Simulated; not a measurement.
The numbers below are computed, except where a source is named.
All-electron atom: neutral promethium in [Xe] 4f4.5 6s2 6p0.5 (fractional occupations, a model configuration). Level of theory: scalar-relativistic Kohn-Sham, BLYP, spin-unpolarised, spherical densities, finite nucleus; Fermi nuclear charge, rms radius 4.962 fm (a radial shooting solver on a logarithmic mesh with Libxc functionals).

Normalised radial functions P(r) = r R(r), r in bohr:

```
   r/bohr * 4d, o 4f (the largest magnitude, 1.33, reaches the edge; | marks zero, & curves that meet)
 0.001328                             &
 0.001829                             &
 0.002518                             &
  0.00344                             &
 0.004738                             &
 0.006524                             &
 0.008985                             &
  0.01237                             &
  0.01704                             &
  0.02347                             o*
  0.03232                             o *
  0.04415                             o  *
   0.0608                             o     *
  0.08372                             |o        *
   0.1153                             | o           *
   0.1588                             |   o          *
   0.2187                             |      o  *
   0.3011                          *  |           o
   0.4147           *                 |                o
   0.5665  *                          |                   o
   0.7802      *                      |                   o
    1.074                *            |               o
     1.48                        *    |          o
    2.038                            *|      o
    2.806                             *  o
    3.864                             *o
    5.322                             &
     7.27                             &
    10.01                             &
    13.79                             &
    18.99                             &
```

4d: eigenvalue -127.04 eV, 1 radial node at r = 0.286 bohr, <r> = 0.687 bohr, 90 % of the charge inside 1.03 bohr. 4f: eigenvalue -5.901 eV, 0 radial nodes, <r> = 1.000 bohr, 90 % of the charge inside 1.74 bohr.

Time and hardware: the calculation behind this took 0.14 s of wall time on one thread (processor not recorded).
